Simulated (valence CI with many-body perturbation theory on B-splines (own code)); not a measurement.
**Valence orbitals of Db⁸³⁺**

Method: relativistic CI+MBPT: four valence electrons over a frozen Dirac-Fock core [Ar], a basis of 9 s, 9 p, 10 d, 8 f, 5 g, 3 h, 1 i functions for each j, with the one-electron correlation potential Σ1 (screened to all orders), the two-electron term Σ2, the three-electron term Σ3, Breit, model QED; selected single and double excitations, second order for the rest (own B-spline code, finite nucleus).

The last digits are not significant, and no measured levels were compared; by estimate large intervals hold to a few tenths of a per cent, small ones and those within an open d or f shell to about a per cent. The list stops below the first excitations out of the core. Only levels of the ground parity were solved; by the run's estimate the other parity begins above the list, which can be wrong where configurations are misplaced.

These are the spectroscopic orbitals of the CI (the correlating ones are not listed), shaped by the core and the other valence electrons. h is the expectation value of the core's Dirac-Fock operator, without the valence repulsion; Σ1 is computed up to l = 3 at one energy for each symmetry, that of its lowest orbital but kept below the first core excitation, so for empty shells it is not the orbital's own correlation shift; Breit and QED include the response of the core.

```csv
Orbital,h (hartree),Σ1 (cm⁻¹),Breit (cm⁻¹),QED (cm⁻¹),⟨r⟩ (bohr)
4s1/2,-297,-10409,70702,55097,0.2235
5s1/2,-181.62,-3894,33180,26809,0.3659
6s1/2,-122.38,-1936,17863,14887,0.5446
4p1/2,-291.34,-12504,112130,11337,0.2168
5p1/2,-178.83,-4586,53831,5573,0.3608
6p1/2,-120.81,-2286,28760,3112,0.5410
4p3/2,-262.24,-9983,49191,12075,0.2430
5p3/2,-164.59,-3963,24654,6137,0.3935
6p3/2,-112.81,-2030,16387,3500,0.5804
3d3/2,-467.12,-24597,120099,-5263,0.1064
4d3/2,-255.21,-12652,46794,-1094,0.2255
5d3/2,-161.17,-5001,23181,-399,0.3792
3d5/2,-452.55,-17873,64971,1558,0.1117
4d5/2,-249.39,-10966,25657,1374,0.2320
5d5/2,-158.23,-4208,12708,814,0.3872
4f5/2,-243.5,-30323,9670,-1830,0.2026
5f5/2,-155.49,-11548,4286,-863,0.3598
4f7/2,-241.22,-20073,2646,-469,0.2057
5f7/2,-154.28,-7770,1441,-171,0.3635
5g7/2,-152.71,,946,-316,0.3215
5g9/2,-152.09,,91.3,42.5,0.3236
```

Among the shells of the start configuration 3d4, Σ1 is largest in size for 3d3/2, where it is 0.024 % of h.

Lowest root of each symmetry, sizes in configuration state functions:

```json
{"J": "0", "Parity": "even", "Roots": "1", "Reference": "19", "Variational": "1905", "Second order": "9490", "Change by selected CI (cm⁻¹)": "-17854", "Change by second order (cm⁻¹)": "-3"}
{"J": "1", "Parity": "even", "Roots": "1", "Reference": "43", "Variational": "9483", "Second order": "12720", "Change by selected CI (cm⁻¹)": "-14855", "Change by second order (cm⁻¹)": "-6"}
{"J": "2", "Parity": "even", "Roots": "1", "Reference": "61", "Variational": "13727", "Second order": "19202", "Change by selected CI (cm⁻¹)": "-17303", "Change by second order (cm⁻¹)": "-11"}
{"J": "3", "Parity": "even", "Roots": "1", "Reference": "57", "Variational": "14864", "Second order": "22791", "Change by selected CI (cm⁻¹)": "-17349", "Change by second order (cm⁻¹)": "-11"}
{"J": "4", "Parity": "even", "Roots": "1", "Reference": "48", "Variational": "14511", "Second order": "23108", "Change by selected CI (cm⁻¹)": "-15927", "Change by second order (cm⁻¹)": "-11"}
```

The run behind this took 35 s of wall time on one thread of Arm Neoverse V2. The host was shared with other jobs.
